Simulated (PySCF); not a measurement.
Ligands exchanged one at a time, In SiH3-N(CH3)2. Isolated molecules, 0 K electronic values unless said otherwise. One relaxed conformer stands for each flexible species; it need not be the lowest. Strings in code marks are SMILES.

The HOMO from two functionals at the same geometries (B3LYP-D3(BJ)/def2-SVP), both in PySCF: PBE-D3(BJ)/def2-TZVP and M06-2X/def2-TZVP. 

```json
[
 {"species": "0 of 3 SiH3 replaced by N(CH3)2 (`[SiH3][In]([SiH3])[SiH3]`)", "PBE-D3(BJ)/def2-TZVP (eV)": "-6.08"},
 {"species": "1 of 3 SiH3 replaced by N(CH3)2", "PBE-D3(BJ)/def2-TZVP (eV)": "-4.87"},
 {"species": "2 of 3 SiH3 replaced by N(CH3)2 (`[In]([SiH3])([N](C)C)[N](C)C` (C–N–In–Si torsion 13°, Si–In–N–C torsion -166°))", "PBE-D3(BJ)/def2-TZVP (eV)": "-4.37"},
 {"species": "3 of 3 SiH3 replaced by N(CH3)2 (`C[N](C)[In]([N](C)C)[N](C)C`)", "PBE-D3(BJ)/def2-TZVP (eV)": "-4.41"}
]
```

Question: What does M06-2X/def2-TZVP give for each?

Answer: 
- 0 of 3 SiH3 replaced by N(CH3)2 (`[SiH3][In]([SiH3])[SiH3]`): -7.80
- 1 of 3 SiH3 replaced by N(CH3)2: -7.14
- 2 of 3 SiH3 replaced by N(CH3)2 (`[In]([SiH3])([N](C)C)[N](C)C` (C–N–In–Si torsion 13°, Si–In–N–C torsion -166°)): -6.82
- 3 of 3 SiH3 replaced by N(CH3)2 (`C[N](C)[In]([N](C)C)[N](C)C`): -6.96
Over these rows, drawn at random from the members with no instability flagged (it was tested for open shells, ions and some series alone), PBE minus M06-2X: mean +2.25 eV, from +1.72 eV to +2.54 eV.
